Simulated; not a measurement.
All-electron atom: Md83+ in [Ar] (the NIST ground configuration).

Method: non-relativistic Kohn-Sham, PBE, spin-polarised, spherical densities, point nucleus; relativity is left out, which matters for an element this heavy; computed with a radial shooting solver on a logarithmic mesh with Libxc functionals.

Energy parts (hartree):
part                       energy
total                 -23175.8142
kinetic                23174.9231
electron-nucleus      -48054.5954
Hartree                 1928.3408
exchange-correlation    -224.4827

Orbitals (lengths in bohr, moments of r in powers of bohr):
orbital  occ.  eigenvalue (hartree)  <1/r>      <r^2>      <r>
1s          2             -4757.946  100.4  0.0002989  0.01496
2s          2             -1059.121  24.15   0.004465  0.06180
2p          6             -1038.813  24.14   0.003265  0.05205
3s          2             -437.0805  10.25    0.02376   0.1446
3p          6             -428.9007  10.20    0.02126   0.1359

The highest occupied level is 3p at -11671.0 eV. Virial ratio -V/T = 2.00004. The electron density at the nucleus is 7.441e+05 e/bohr^3.

The calculation behind this took 0.09 s of wall time on one thread (processor not recorded).
